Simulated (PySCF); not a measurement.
## Frontier levels across methods

C₂H₄BP.
Cartesian coordinates in Å at the PBE0-D3(BJ)/def2-SVP level; atoms count from 1:
```
atom  x, y, z in Å
C1     2.1435   -0.4314   -0.1899
C2     1.0224    0.0487   -0.1438
B3    -0.3719    0.6246   -0.0670
P4    -1.8875   -0.4365   -0.3986
H5     3.1344   -0.8476   -0.2316
H6    -0.5362    1.8135    0.0677
H7    -1.5741   -1.6635    0.2430
H8    -2.8229    0.0898    0.5307
```

Basis pcSseg-2 throughout (PySCF), one geometry. Geometry: PBE0-D3(BJ)/def2-SVP, one conformer, isolated molecule.

How do the orbital energies, the gap and the dipole change with the method?

```tsv
method	kind	HOMO (eV)	LUMO (eV)	gap (eV)	μ (D)	SCF cycles
BLYP	GGA	-6.15	-2.99	3.16	0.94	16
B97-D	GGA	-6.25	-3.00	3.25	0.97	14
OPBE	GGA	-6.31	-3.08	3.23	1.00	15
PBE	GGA	-6.32	-3.17	3.15	0.97	16
KT2	GGA	-6.33	-3.14	3.19	0.98	16
KT3	GGA	-6.34	-3.09	3.25	0.96	16
BP86	GGA	-6.40	-3.24	3.16	0.97	15
LDA	LDA	-6.44	-3.38	3.06	0.99	15
B97-2	global hybrid	-7.12	-2.31	4.82	1.01	14
B3LYP	global hybrid	-7.15	-2.48	4.67	0.97	13
PBE0	global hybrid	-7.36	-2.32	5.05	1.02	14
mPW1PW91	global hybrid	-7.38	-2.32	5.07	1.01	14
BHandHLYP	global hybrid	-8.27	-1.29	6.98	1.04	13
CAM-B3LYP	range-separated hybrid	-8.60	-1.23	7.38	1.01	12
wB97X-D	range-separated hybrid	-9.15	-0.54	8.62	1.05	13
HF	Hartree–Fock	-9.72	1.15	10.87	1.20	12
LC-wPBE	range-separated hybrid	-9.94	-0.18	9.76	1.08	14
```

The HOMO spans 3.79 eV, from BLYP down to LC-wPBE, and the gap runs from 3.06 eV (LDA) to 10.87 eV (HF). Over the methods BLYP (0 %), B97-D (0 %), OPBE (0 %), PBE (0 %), KT2 (0 %), KT3 (0 %), BP86 (0 %), LDA (0 %), B97-2 (21 %), B3LYP (20 %), PBE0 (25 %), mPW1PW91 (25 %), BHandHLYP (50 %), HF (100 %), a straight line through the gap against the share of exact exchange rises by 0.77 eV for each 10 % (correlation coefficient 1.000). The dipole ranges from 0.94 D (BLYP) to 1.20 D (HF). This basis has no diffuse functions.

Cost: 16 timed runs behind this (inputs of 8 atoms) took 12 to 32 s of wall time each (median 24 s), on one thread of Arm Neoverse N1 or Arm Neoverse V2. For example: PBE0/pcSseg-2 NMR shielding, 12 s; HF/pcSseg-2 NMR shielding, 14 s; LC-wPBE/pcSseg-2 NMR shielding, 20 s; B97-D/pcSseg-2 NMR shielding, 30 s; PBE/pcSseg-2 NMR shielding, 32 s; KT3/pcSseg-2 NMR shielding, 32 s. This isn't a like-for-like benchmark. The hosts were shared with other jobs.
